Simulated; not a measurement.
# Energy differences in one family of gas-phase species

Each structure stands at its B3LYP-D3(BJ)/def2-TZVP stationary point, reached from a drawn start (curvature not checked).

(1), BF2 (SMILES F[B]F) (charge 0, multiplicity 2):
```xyz
3

B     -0.21081    -0.37255     0.00000
F      1.09944    -0.37615     0.00000
F     -0.88873     0.74871     0.00000
```

(2), BF (SMILES [B]F) (charge 0, multiplicity 1):
```xyz
2

B     -0.6324     0.0000     0.0000
F      0.6324     0.0000     0.0000
```

(3): F atom, charge 0, multiplicity 2.

(4), BF3 (SMILES FB(F)F) (charge 0, multiplicity 1):
```xyz
4

B      0.0000     0.0000     0.0000
F      1.3156     0.0000     0.0000
F     -0.6578     1.1394     0.0000
F     -0.6578    -1.1394     0.0000
```

| step | quantity | PBE/def2-TZVPP (kcal/mol) | r2SCAN/def2-TZVPP (kcal/mol) | PBE0/def2-TZVPP (kcal/mol) | wB97M-V/def2-TZVPP (kcal/mol) | CCSD(T)/cc-pVQZ (kcal/mol) |
|---|---|---|---|---|---|---|
| (1) → (2) + (3) | reaction energy | 123.67 | 123.51 | 118.84 | 111.82 | 112.20 |
| (4) → (1) + (3) | reaction energy | 171.34 | 168.45 | 167.96 | 173.63 | 172.86 |
| 2 (1) → (4) + (2) | reaction energy | -47.67 | -44.94 | -49.12 | -61.80 | -60.66 |

Right side less left side. No zero-point or thermal terms; singlets are restricted closed shells; open shells are unrestricted; no spin–orbit coupling.

Correlated levels freeze the cores.

The values were computed with Gaussian orbitals. Each number belongs to the level named beside it.

At CCSD(T)/cc-pVQZ the steps run from -60.66 (2 (1) → (4) + (2)) to 172.86 kcal/mol ((4) → (1) + (3)); 1 of 3 are downhill as written. PBE/def2-TZVPP, r2SCAN/def2-TZVPP, PBE0/def2-TZVPP, wB97M-V/def2-TZVPP give the same order. Counted from CCSD(T)/cc-pVQZ, which is the highest level that all steps share and no exact value, the absolute differences over these 3 steps have mean and median 8.66 and 11.47 (PBE/def2-TZVPP), 10.48 and 11.31 (r2SCAN/def2-TZVPP), 7.70 and 6.64 (PBE0/def2-TZVPP), 0.76 and 0.77 (wB97M-V/def2-TZVPP) kcal/mol; wB97M-V/def2-TZVPP lies nearest by the mean. Among the three steps, PBE/def2-TZVPP has its own largest difference for 2 (1) → (4) + (2), 12.99 kcal/mol; r2SCAN/def2-TZVPP lies still further off there.

The steps were written down ahead of the runs, not picked by their results: 3 of 3 stand here.
